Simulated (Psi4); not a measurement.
zinc atom (Zn), singlet.

Input for Psi4:
```
memory 2 GB

molecule {
0 1
  Zn    0.00000000    0.00000000    0.00000000
}

set basis aug-cc-pvdz

energy('r2scan')
print_variables()
```

Problem. Predict the number of basis functions from R2SCAN/aug-cc-pVDZ run with Psi4 1.11.

Solution. 59

Problem. What is the computed total energy (R2SCAN/aug-cc-pVDZ)?

Solution. -1779.4125 Eh
